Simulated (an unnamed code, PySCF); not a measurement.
C4H7FO. Atoms are numbered in the order given.

```xyz
13

C      0.2702    -2.5453     0.0000
C      0.4091    -1.0378     0.0000
O     -0.9072    -0.4809     0.0000
C     -1.0632     0.8548     0.0000
C     -0.1690     1.8526     0.0000
F      1.1721     1.6916     0.0000
H      1.2642    -3.0187     0.0000
H     -0.2785    -2.8852    -0.8917
H     -0.2785    -2.8852     0.8917
H      0.9594    -0.6853    -0.8889
H      0.9594    -0.6853     0.8889
H     -2.1192     1.1386     0.0000
H     -0.4802     2.8987     0.0000
```
Charge 0, spin multiplicity 1.

Coordinates come from a B3LYP-D3(BJ)/def2-SVP optimisation. The structure was generated by enumeration; whether it is a known compound was not checked. Other conformers were not sampled.

Vertical ionisation energy (IE) and electron affinity (EA) in eV. Rows of orbital energies are one-electron estimates. Where ΔSCF, EOM or ADC give a negative EA the extra electron is unbound and the value depends on the basis.

| level | IE | EA |
|---|---|---|
| −ε(HOMO), −ε(LUMO), HF/def2-TZVP (PySCF) | 9.41 | -3.87 |
| −ε(HOMO), −ε(LUMO), PBE/def2-TZVP (PySCF) | 5.20 | 0.03 |
| ΔSCF, PBE0/def2-SVPD (unnamed code), final states of multiplicity 2 and 2 | 8.82 | -1.75 |
| ΔSCF, PBE/def2-SVPD (unnamed code), final states of multiplicity 2 and 2 | 8.63 | -1.53 |

Question: What vertical singlet–triplet gap does ΔSCF give with PBE0/def2-SVPD (unnamed code) and with PBE/def2-SVPD (unnamed code)? (Estimate from the structure and the level; the computed values follow.)

Answer: 4.27 and 4.34 eV (triplet above singlet where positive).
